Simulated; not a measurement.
Program: an electronic-structure code. Geometries: PBE0-D4/def2-TZVP. ΔE: electronic, gas phase. CCSD(T)/CBS adds triple-zeta CCSD(T) − MP2 to the extrapolated MP2 energy (def2 sets, frozen cores). Functionals use def2-TZVPP. For Se outer-core shells are correlated without core-valence functions, which leaves a few kJ/mol of doubt a bond. Scalar relativity is left out up to krypton. One conformer a species, not always the lowest.

`C[Se]P` + `[NH2][ZnH]` → `P[NH][ZnH]` + `C[SeH]`  (ligand exchange at a P–Se bond)

`C[Se]P`:

```xyz
8

C     1.002   -0.451   -0.960
Se   -0.536    0.723   -0.705
P    -0.919    0.196    1.451
H     0.713   -1.490   -0.816
H     1.803   -0.177   -0.277
H     1.329   -0.300   -1.988
H    -1.074    1.517    1.945
H    -2.319   -0.018    1.352
```

`[NH2][ZnH]`:

Cartesian coordinates in Å:
```
N 0.578 0.554 0.238
Zn -0.828 -0.517 -0.184
H 1.063 1.059 -0.489
H 1.252 0.252 0.926
H -2.066 -1.348 -0.492
```

`P[NH][ZnH]`:

Cartesian coordinates in Å:
```
P 0.927 1.065 -0.672
N 0.489 -0.533 -0.306
Zn -0.934 -1.116 0.682
H 0.822 1.705 0.601
H -0.313 1.627 -1.102
H 1.138 -1.187 -0.712
H -2.129 -1.561 1.510
```

`C[SeH]`:

Z-matrix (Å, degrees):
```
C
Se 1 1.949
H 1 1.088 2 110.6
H 1 1.087 2 110.6 3 -123.3
H 1 1.089 2 106.0 3 118.4
H 2 1.468 1 95.4 3 61.7
```

**Question.** Is it downhill or uphill in electronic energy at CCSD(T)/CBS, and by how much? (An estimate is asked.)

**Answer.** The program gave: Uphill: ΔE = +0.38 eV.

**Question.** What do these levels give: PBE-D4, r2SCANh-D4, r2SCAN0-D4, ωB97M-V, revPBE, CAM-B3LYP? (Estimate.)

**Answer.** Computed: PBE-D4 0.46, r2SCANh-D4 0.40, r2SCAN0-D4 0.38, ωB97M-V 0.34, revPBE 0.45, CAM-B3LYP 0.29 eV.

Largest T1 diagnostic among the species: 0.016.

From BLYP to BHLYP (50 % exact exchange), in def2-TZVPP and without D4, ΔE moves by −0.10 eV. At CCSD(T), def2-SVP lies −0.20 eV from the extrapolated value and def2-TZVPP −0.06 eV. In def2-TZVPP, CCSD(T) changes the Hartree–Fock value by +0.14 eV (the triples alone add +0.03 eV) and MP2 by +0.18 eV.

Wall times of runs on species here (5 to 8 atoms): PBE-D4/def2-TZVPP single point (4 runs), 1.3 to 3 s each; PBE0-D4/def2-TZVPP single point (4 runs), 1.3 to 3.8 s each; r2SCANh-D4/def2-TZVPP single point (4 runs), 2.3 to 7 s each; B97M-V/def2-TZVPP single point (4 runs), 3.5 to 13 s each; PBE0-D4/def2-TZVP relaxation (4 runs), 9 to 29 s each; PBE0-D4/def2-TZVP vibrational analysis (4 runs), 24 s to 2.2 min each. They ran on 2 threads of Arm Neoverse V1 (where recorded). Some hosts were shared, and the program was a development build.
